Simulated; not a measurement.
Reaction (formal loss of a carbene): `[CH3][Ge]([OH])([OH])[SiH3]` → `[CH2]` (triplet) + `[OH][GeH]([OH])[SiH3]`

Program: an electronic-structure code. Geometries: PBE0-D4/def2-TZVP. ΔE: electronic, gas phase. CBS: MP2 limit from def2 TZ/QZ plus the TZ coupled-cluster correction, frozen cores. This one scheme is used for every species. DFT in def2-TZVPP. Triplets are unrestricted, without spin–orbit coupling. For Ge outer-core shells are correlated without core-valence functions, which leaves a few kJ/mol of doubt a bond. Scalar relativity is left out up to krypton. Each species was taken in one conformer, which may not be the lowest.

```
         level  ΔE (eV)
        PBE-D4     5.05
       PBE0-D4     4.98
 HF/def2-TZVPP     3.46
MP2/def2-TZVPP     5.10
```

(1) What does CCSD(T)/CBS give? (Estimate.)

Largest T1 diagnostic among the species: 0.013.

## Answers

(1) The program gave: +5.05 eV. The listed levels differ from it by 0.00, -0.07, -1.59, 0.05 eV.

In def2-TZVPP, CCSD(T) changes the Hartree–Fock value by +1.47 eV (the triples alone add +0.12 eV) and MP2 changes it by +1.63 eV. The D4 term adds +0.12 eV with B3LYP and +0.07 eV with PBE0; it sums over pairs of atoms, weighted by their polarisabilities, and B3LYP, whose exchange is more repulsive, gets the larger term. From PBE to PBE0 (25 % exact exchange), in def2-TZVPP and without D4, ΔE moves by −0.06 eV.

B3LYP here is the variant with VWN-RPA as its local correlation; programs differ in this.

CCSD(T)/CBS has its own doubt, a few kJ/mol and more with outer-core shells, so smaller differences from it don't rank the levels.

Wall times of runs on species here (3 to 13 atoms): PBE-D4/def2-TZVPP single point (3 runs), 0.5 to 7 s each on 2 to 4 threads, plus one NVIDIA H100 GPU for one of the runs; PBE0-D4/def2-TZVP vibrational analysis (2 runs), 1.9 to 80 s each on 2 to 4 threads. They ran on AMD EPYC 7R13 or Intel Xeon Platinum 8488C. The hosts and some GPUs were shared, so the times are rough. The program was a development build.
